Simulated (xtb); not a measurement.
The aim was a calculation of F4MoO (SMILES [O]=[Mo]([F])([F])([F])[F]), singlet, at a GFN2-xTB geometry (such geometries of metal compounds can be far from the true shape), atoms displaced at random by about 0.06 Å a coordinate with xtb 6.7.1 with GFN2-xTB.

Input for xtb:
```
$ xtb mol.xyz --gfn 2 --chrg 0 --uhf 0 --ohess --iterations 3 --json

# file mol.xyz
6

Mo     0.05993628    -0.12547248    -0.02476554
O      1.10654898    -0.59075413     1.11014664
F     -1.22952694     0.61306696    -0.93447848
F     -0.14554575     1.55883858     0.78065643
F      0.96667951    -0.28063296    -1.31529890
F     -1.39365782    -1.17847010     0.43267396
```

It wrote (shortened):

```
          :  Broyden damping             0.4000000          :
          :  net charge                          0          :
          :  unpaired electrons                  0          :
          ...................................................

 iter      E             dE          RMSdq      gap      omega  full diag
   1    -25.2590163 -0.252590E+02  0.989E+00    4.11       0.0  T
   2    -25.2859027 -0.268864E-01  0.631E+00    4.26       1.0  T
   3    -25.3030038 -0.171011E-01  0.374E+00    3.57       1.0  T

   *** convergence criteria cannot be satisfied within 3 iterations ***

         #    Occupation            Energy/Eh            Energy/eV
      -------------------------------------------------------------
         1        2.0000           -0.9529736             -25.9317
       ...           ...                  ...                  ...
        14        2.0000           -0.5694116             -15.4945
        15        2.0000           -0.5569102             -15.1543
        16        2.0000           -0.5479106             -14.9094
        17        2.0000           -0.5452557             -14.8372
        18        2.0000           -0.5274641             -14.3530
ERROR STOP

Error termination. Backtrace:
        19        2.0000           -0.5233276             -14.2405
        20        2.0000           -0.5072876             -13.8040 (HOMO)
        21                         -0.3759605             -10.2304 (LUMO)
        22                         -0.3491638              -9.5012
        23                         -0.3029530              -8.2438
        24                         -0.2703704              -7.3572
        25                         -0.0380337              -1.0349
       ...                                ...                  ...
        29                          0.4934617              13.4278
      -------------------------------------------------------------
                  HL-Gap            0.1313271 Eh            3.5736 eV
             Fermi-level           -0.4416240 Eh          -12.0172 eV

########################################################################
[ERROR] Program stopped due to fatal error
-3- Single point calculation terminated
-2- xtb_calculator_singlepoint: Electronic structure method terminated
-1- scf: Self consistent charge iterator did not converge
########################################################################

abnormal termination of xtb
```

### Question
Find the mistake and give the fix.

### Answer
--iterations 3 is too few SCF cycles. The run doesn't converge: `-1- scf: Self consistent charge iterator did not converge`. Mend: leave the default.
```diff
-$ xtb mol.xyz --gfn 2 --chrg 0 --uhf 0 --ohess --iterations 3 --json
+$ xtb mol.xyz --gfn 2 --chrg 0 --uhf 0 --ohess --json
```
The mended run converges to -25.25442 Eh.
